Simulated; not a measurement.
Values are calculated unless marked as measured or tabulated.
Be II, configuration [He] 2s1 (the NIST ground configuration).

Code: a radial shooting solver on a logarithmic mesh with Libxc functionals. Model: scalar-relativistic Kohn-Sham, r2SCAN, spin-unpolarised, spherical densities, finite nucleus; meta-GGA in the generalised Kohn-Sham scheme; Fermi nuclear charge, rms radius 2.519 fm; without spin polarisation the odd electron is poorly described.

Energy parts (eV):
total: -389.095
kinetic: 387.805
electron-nucleus: -866.444
Hartree: 158.023
exchange-correlation: -68.479

Orbitals (lengths in bohr, moments of r in powers of bohr; r(max) is where P^2 peaks; r(90%) holds 90 % of the orbital's charge):
orbital,occ.,eigenvalue (eV),<r>,r(max),<r^4>,r(90%)
1s,2,-120.2264,0.4172,0.2659,0.1505,0.751
2s,1,-13.6412,2.323,1.916,69.16,3.59

The highest occupied level is 2s at -13.641 eV. The density falls to 0.001 e/bohr^3 at r = 3.49 bohr. For comparison, the ionisation energy in NIST's Atomic Spectra Database is 18.211 eV (measured). In exact Kohn-Sham theory the highest level is minus the ionisation energy, but local and semilocal functionals leave it too shallow, through self-interaction and a potential that decays too fast; potentials with the right tail come closer. Summed over all electrons, <r^2> = 6.798 bohr^2, which gives a Langevin (diamagnetic) susceptibility term of -5.38 x 10^-6 cm^3/mol. The electron density at the nucleus is 35.53 e/bohr^3 (large components only).

Run time: the calculation behind this took 0.07 s of wall time on one thread (processor not recorded).
